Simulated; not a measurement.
Coupled-cluster diagnostics for In(NMe3)H3 (C₃H₁₂InN).

Geometry of the singlet (PBE0-D4/def2-SVP):

```
atom    x (Å)    y (Å)    z (Å)
  C1   0.6930  -1.3739   0.1167
  C2  -1.4357  -0.3116   0.4723
  C3  -0.1789   0.1523  -1.5254
 In4   0.9958   1.6565   1.0116
  N5  -0.1023  -0.1702  -0.1041
  H6   0.2382  -2.2550  -0.3760
  H7   0.7733  -1.5722   1.1947
  H8   1.7060  -1.2275  -0.2838
  H9  -1.3546  -0.5075   1.5508
 H10  -2.0005   0.6207   0.3324
 H11  -1.9945  -1.1424  -0.0004
 H12  -0.7420   1.0860  -1.6638
 H13   0.8336   0.2969  -1.9276
 H14  -0.6786  -0.6539  -2.0965
 H15   2.4716   1.5870   0.0824
 H16   0.9709   0.9472   2.6062
 H17  -0.1954   2.8676   0.6105
```

In the def2 sets In takes a core potential; there is no spin–orbit coupling. Correlated methods freeze 8 core orbitals; core or outer-core shells of In are correlated, in sets that lack core-valence functions. Another isomer (singlet) lies 1.14 eV lower at PBE0-D4/def2-TZVP; other spin states weren't run for this one.

Task: Estimate the CCSD(T) correlation energy, the shares of MP2 and (T), T1 and the reference's ⟨S²⟩ for: charge 0, singlet, own geometry in def2-SVP; and the rough time on 4 threads of Arm Neoverse V2 on a shared host.

Result: 
```json
{"state": "charge 0, singlet, own geometry", "basis": "def2-SVP", "correlation (eV)": "-22.494", "MP2 share (%)": "87.9", "(T) share (%)": "2.8", "T1": "0.009", "⟨S²⟩ (pure)": "0.00 (0.00)", "wall time": "31 s"}
```
Customary marks for T1 are 0.02 (closed shells), 0.045 (open shells) and about 0.05 (3d metals). T1 stays under 0.02 throughout.
